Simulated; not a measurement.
Gas-phase electronic energies from the program, PBE0-D4/def2-TZVP geometries. CCSD(T)/CBS is the MP2 limit (def2-TZVPP, def2-QZVPP) plus CCSD(T) − MP2 in def2-TZVPP, frozen cores. This one scheme is used for every species. DFT in def2-TZVPP. B3LYP here is the variant with VWN-RPA as its local correlation; programs differ in this. def2 core potentials past Kr. For Sn outer-core shells are correlated without core-valence functions, which leaves a few kJ/mol of doubt a bond. Each species was taken in one conformer, which may not be the lowest.

Reaction (substitution at a C–Al bond): `[CH3][Al]([OH])[OH]` + `[NH2][Sn][OH]` → `C[O][Sn][NH2]` + `[OH][AlH][OH]`

```csv
level,ΔE (kJ/mol)
B3LYP-D4,93.9
r2SCAN0,103.4
```

Task: What does CCSD(T)/CBS give? (Best estimate.)

Result: the program gave: +101.6 kJ/mol. The listed levels differ from it by -7.7, 1.8 kJ/mol.

Largest T1 diagnostic among the species: 0.017.

Leaving LDA and LC-ωPBE aside and taking each functional with its dispersion term where it has one, the values, not all of them listed here, spread over 11.8 kJ/mol, from B97M-V to r2SCAN0-D4. LDA lies −4.3 kJ/mol from PBE without D4. In def2-TZVPP, CCSD(T) changes the Hartree–Fock value by +8.8 kJ/mol (the triples alone add −0.3 kJ/mol) and MP2 changes it by +14.8 kJ/mol. The D4 term adds −3.5 kJ/mol with B3LYP and −1.8 kJ/mol with PBE0; it sums over pairs of atoms, weighted by their polarisabilities, and B3LYP, whose exchange is more repulsive, gets the larger term.

CCSD(T)/CBS has its own doubt, a few kJ/mol and more with outer-core shells, so smaller differences from it don't rank the levels.

Wall-clock times of runs on species here (6 to 9 atoms): LC-wPBE/def2-TZVPP single point (3 runs), 0.45 to 1.4 s each; r2SCAN0-D4/def2-TZVPP single point (4 runs), 0.8 to 4.8 s each; MP2/def2-QZVPP single point (3 runs), 4.1 to 25 s each; PBE0-D4/def2-TZVP vibrational analysis (4 runs), 11 s to 2.9 min each. They ran on 4 threads of various Arm Neoverse and Intel Xeon processors (where recorded). Some hosts were shared with other jobs. The program was a development build.
